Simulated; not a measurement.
Consider the ligand exchange at a B–N bond: `C[N]([GeH3])BF` + `N=CO` → `O/C=N/BF` + `C[NH][GeH3]`.

Program: an electronic-structure code. Geometries: PBE0-D4/def2-TZVP. ΔE: electronic, gas phase. CCSD(T)/CBS is the MP2 limit (def2-TZVPP, def2-QZVPP) plus CCSD(T) − MP2 in def2-TZVPP, frozen cores. This one scheme is used for every species. DFT in def2-TZVPP. HSE06 is defined as in plane-wave codes. For Ge outer-core shells are correlated without core-valence functions, which leaves a few kJ/mol of doubt a bond. Scalar relativity is left out up to krypton. One conformer a species, not always the lowest.

`C[N]([GeH3])BF`:

Cartesian coordinates in Å:
```
C 0.479 -0.964 -0.975
N 0.050 -0.208 0.188
Ge -0.531 1.527 -0.156
B 0.084 -0.774 1.461
F -0.316 -0.066 2.527
H 0.801 -1.962 -0.674
H 1.320 -0.477 -1.482
H -0.331 -1.074 -1.703
H -0.945 2.197 1.152
H -1.708 1.426 -1.143
H 0.632 2.270 -0.836
H 0.466 -1.897 1.641
```

`N=CO`:

Z-matrix (Å, degrees):
```
C
O 1 1.336
N 1 1.258 2 122.1
H 1 1.092 2 110.5 3 -180.0
H 2 0.968 1 106.6 3 -0.0
H 3 1.014 1 111.3 2 180.0
```

`O/C=N/BF`:

Cartesian coordinates in Å:
```
O 1.927 0.893 0.143
C 0.722 0.644 -0.377
N -0.115 -0.127 0.120
B -1.321 -0.808 0.108
F -2.371 -0.319 0.771
H 2.012 0.373 0.955
H 0.581 1.218 -1.296
H -1.435 -1.874 -0.424
```

`C[NH][GeH3]`:

Z-matrix (Å, degrees):
```
C
N 1 1.450
H 1 1.100 2 114.8
H 1 1.094 2 110.2 3 121.9
H 1 1.094 2 109.5 3 -120.8
Ge 2 1.838 1 118.0 3 67.0
H 2 1.010 1 111.6 3 -66.0
H 6 1.549 2 113.3 1 -56.3
H 6 1.536 2 107.2 1 -177.3
H 6 1.537 2 107.0 1 63.0
```

```json
{"level": "LDA (SPW92)", "ΔE (kJ/mol)": "48.9", "difference from CCSD(T)/CBS": "-9.6"}
{"level": "BLYP-D4", "ΔE (kJ/mol)": "46.0", "difference from CCSD(T)/CBS": "-12.5"}
{"level": "BHLYP-D4", "ΔE (kJ/mol)": "52.0", "difference from CCSD(T)/CBS": "-6.5"}
{"level": "revPBE", "ΔE (kJ/mol)": "40.0", "difference from CCSD(T)/CBS": "-18.5"}
{"level": "r2SCAN", "ΔE (kJ/mol)": "48.9", "difference from CCSD(T)/CBS": "-9.6"}
{"level": "r2SCAN0", "ΔE (kJ/mol)": "50.4", "difference from CCSD(T)/CBS": "-8.1"}
{"level": "HSE06", "ΔE (kJ/mol)": "46.7", "difference from CCSD(T)/CBS": "-11.8"}
{"level": "BHLYP", "ΔE (kJ/mol)": "47.8", "difference from CCSD(T)/CBS": "-10.7"}
{"level": "CAM-B3LYP", "ΔE (kJ/mol)": "47.7", "difference from CCSD(T)/CBS": "-10.8"}
{"level": "RPA@PBE/def2-TZVPP", "ΔE (kJ/mol)": "62.1", "difference from CCSD(T)/CBS": "3.6"}
{"level": "MP2/def2-SVP", "ΔE (kJ/mol)": "54.1", "difference from CCSD(T)/CBS": "-4.4"}
{"level": "HF/def2-TZVPP", "ΔE (kJ/mol)": "49.0", "difference from CCSD(T)/CBS": "-9.5"}
{"level": "HF/def2-QZVPP", "ΔE (kJ/mol)": "48.9", "difference from CCSD(T)/CBS": "-9.6"}
{"level": "HF/CBS(def2)", "ΔE (kJ/mol)": "48.9", "difference from CCSD(T)/CBS": "-9.6"}
{"level": "MP2/CBS(def2)", "ΔE (kJ/mol)": "57.2", "difference from CCSD(T)/CBS": "-1.3"}
{"level": "CCSD/CBS(def2)", "ΔE (kJ/mol)": "57.4", "difference from CCSD(T)/CBS": "-1.1"}
{"level": "CCSD(T)/CBS", "ΔE (kJ/mol)": "58.5", "difference from CCSD(T)/CBS": "0"}
```

Largest T1 diagnostic among the species: 0.015.

The D4 term adds +4.8 kJ/mol with B3LYP and +2.5 kJ/mol with PBE0; it sums over pairs of atoms, weighted by their polarisabilities, and B3LYP, whose exchange is more repulsive, gets the larger term. Leaving LDA and LC-ωPBE aside and taking each functional with its dispersion term where it has one, the values, not all of them listed here, spread over 8.4 kJ/mol, from BLYP-D4 to ωB97M-V. LDA lies +5.4 kJ/mol from PBE without D4.

B3LYP here is the variant with VWN-RPA as its local correlation; programs differ in this.

CCSD(T)/CBS has its own doubt, a few kJ/mol and more with outer-core shells, so smaller differences from it don't rank the levels.

Wall times of runs on species here (6 to 12 atoms): BLYP-D4/def2-TZVPP single point (4 runs), 0.75 to 2.9 s each on 2 to 4 threads; BHLYP-D4/def2-TZVPP single point (4 runs), 0.9 to 6 s each on 2 to 4 threads; CCSD(T)/def2-SVP single point (4 runs), 0.55 to 10 s each on 2 to 4 threads; MP2/def2-QZVPP single point (3 runs), 14 to 35 s each on 2 to 4 threads; CCSD(T)/def2-TZVPP single point (4 runs), 8 s to 3.3 min each on 2 to 4 threads; CCSD(T)/def2-QZVPP single point, 9.2 min on 2 threads. They ran on Arm Neoverse V2 or Intel Xeon Platinum 8488C (where recorded). Some hosts were shared, so the times are rough. The program was a development build.
